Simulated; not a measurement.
# Energy profile

The step: C₂H₇BFN ([CH3][CH2][B]([NH2])[F]) → BNHF ([NH][B][F]) + C₂H₆ (CC); bonds formed: C2–H5; bonds broken: B1–C2, N4–H5 (atoms numbered as in the saddle structure below).

```
12
angstrom
B -0.4388 1.2090 0.0201
C 0.4478 -0.3088 0.4943
C -0.2427 -1.5073 -0.1325
N 0.4069 2.0256 -0.6061
H 0.8182 0.6690 -0.2633
F -1.7096 1.0706 0.3923
H 1.5410 -0.4449 0.4889
H 0.2211 -0.1681 1.5546
H 0.0024 -1.5861 -1.1938
H 0.0651 -2.4364 0.3513
H -1.3265 -1.4272 -0.0445
H 0.2149 2.9046 -1.0612
```

Electronic energies by CCSD(T) at an estimated basis limit (MP2 extrapolated from triple and quadruple zeta, plus CCSD(T) − MP2 in triple zeta), on PBE0-D4/def2-TZVP structures; C2H7BFN, closed shell; no counterpoise correction. Computed with an electronic-structure code (basis: def2-TZVPP and def2-QZVPP); correlated methods freeze the cores. Extrapolation: Hartree–Fock as exp(−7.88 √X), correlation as X^−2.97.

Q: Give the profile in kcal/mol, counted from the start structure. (To be estimated.)

A: By the calculation:
```tsv
point	kcal/mol
start structure	0.00
saddle	84.07
end structure	45.71
separated: BNHF (linked as [NH][B][F]; B1, N4, F6, H12; singlet) + C2H6 (linked as [CH3][CH3]; C2, C3, H5, H7, H8, H9, H10, H11; singlet)	46.88
```

No T1 diagnostic of these runs exceeds 0.014.

For scale, one of the runs: CCSD(T)/def2-TZVPP, 253 basis functions, launched by `dft run in.yaml --threads 4 --pin off --events-out ev --progress --plain --max-ram 9574MiB`. Time: 2.6 min of wall clock on 4 CPU threads of an Arm Neoverse V2; the host was shared. Peak host memory: 6 GiB.
